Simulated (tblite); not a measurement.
Compound: C7H11OP.
SMILES with atom numbers: `[CH3:1][O:2][CH:3]1[CH:4]=[CH:5][P:6]([CH3:7])[CH:8]=[CH:9]1` (hydrogens: H10, H11, H12 on C1; H13 on C3; H14 on C4; H15 on C5; H16, H17, H18 on C7; H19 on C8; H20 on C9)

Geometry (GFN2-xTB, Å), atoms numbered from 1 in this order:
```xyz
20
C7H11OP angstrom
C     -3.3792   -0.4390   -0.1345
O     -2.3376    0.2556    0.4979
C     -1.1150    0.2367   -0.2080
C     -0.2598    1.3776    0.2758
C      1.0177    1.4760   -0.0589
P      1.7780    0.2445   -1.1581
C      3.4076    0.0586   -0.2921
C      0.9104   -1.1679   -0.4149
C     -0.3589   -1.0607   -0.0522
H     -4.2540   -0.3275    0.5035
H     -3.5931   -0.0152   -1.1249
H     -3.1539   -1.5054   -0.2547
H     -1.3114    0.3924   -1.2879
H     -0.7596    2.0773    0.9276
H      1.6360    2.3009    0.2652
H      4.0031    0.9523   -0.4698
H      3.9340   -0.7969   -0.7117
H      3.2664   -0.0843    0.7776
H      1.4619   -2.0923   -0.3173
H     -0.8979   -1.8721    0.4150
```

Method: GFN2-xTB as coded in tblite; computed harmonic values from a numerical Hessian at the method's own geometry, unscaled. The method is semi-empirical: single wavenumbers can be off by several per cent or more. One conformer, not necessarily the lowest.

Harmonic wavenumbers (cm⁻¹): 50.6, 102.9, 160.3, 168.8, 174.5, 201.9, 266.9, 303.2, 360.4, 379.8, 439.3, 522.1, 538.8, 645.7, 689.8, 708.8, 737.7, 739.1, 775.3, 875.0, 877.6, 880.5, 888.5, 953.3, 1018.1, 1041.0, 1110.6, 1130.3, 1135.9, 1158.9, 1175.2, 1215.6, 1253.4, 1266.2, 1304.9, 1306.7, 1409.4, 1442.2, 1452.0, 1471.6, 1492.3, 1634.9, 1673.8, 2747.6, 2888.8, 2919.4, 3000.7, 3010.5, 3014.2, 3025.9, 3047.9, 3053.5, 3070.6, 3088.0.

A = 3747, B = 797.3, C = 711.4 MHz; mass 142.055 u (most abundant isotopes); point group C1, symmetry number 1.

Problem. Zero-point energy?

Solution. ½Σν̃ = 35000 cm⁻¹ = 418.70 kJ/mol.

Problem. Give the ideal-gas entropy at 298.15 K and 1 bar in the rigid-rotor, harmonic-oscillator model (classical rotation).

Solution. Translation 170.67, rotation 123.03, vibration 117.16: S = 410.9 J/(mol K).

Problem. And Cp and H(298.15 K) − H(0)?

Solution. Cp = 168.19 J/(mol K), of which vibrations give 134.94 (their classical limit is 54 R = 449.0); H(298.15 K) − H(0) = 29.31 kJ/mol without the zero-point energy, 19.40 from vibrations.

Problem. What must be added to the electronic energy to get the Gibbs energy at 298.15 K and 1 bar?

Solution. ZPE + [H(298.15 K) − H(0)] − T·S = 418.70 + 29.31 − 122.50 = 325.51 kJ/mol.

Problem. Blend soft modes into free rotors: weight 1/[1 + (100 cm⁻¹/ν̃)⁴] for the oscillator and the rest for a rotor with moment μB/(μ + B), μ = h/(8π²ν), B = 10⁻⁴⁴ kg m². What vibrational entropy results?

Solution. 110.99 J/(mol K) in place of 117.16, which changes −T·S at 298.15 K by +1.84 kJ/mol.

Problem. Which modes carry the vibrational entropy at 298.15 K?

Solution. 50.6 cm⁻¹: 20.06; 102.9 cm⁻¹: 14.22; 160.3 cm⁻¹: 10.65; 168.8 cm⁻¹: 10.25; 174.5 cm⁻¹: 9.98; 201.9 cm⁻¹: 8.85 J/(mol K); the other 48 give 43.15 together.

Hindered rotation and anharmonicity are outside this model. Other conformers, if any are populated, would add a mixing term that is left out. The structure is chiral; the term R ln 2 for an equal mix with its mirror image is left out.

The run took 0.87 s of wall time on one thread, Arm Neoverse V1 (aarch64), on a shared host. The figure is for the frequency step alone.
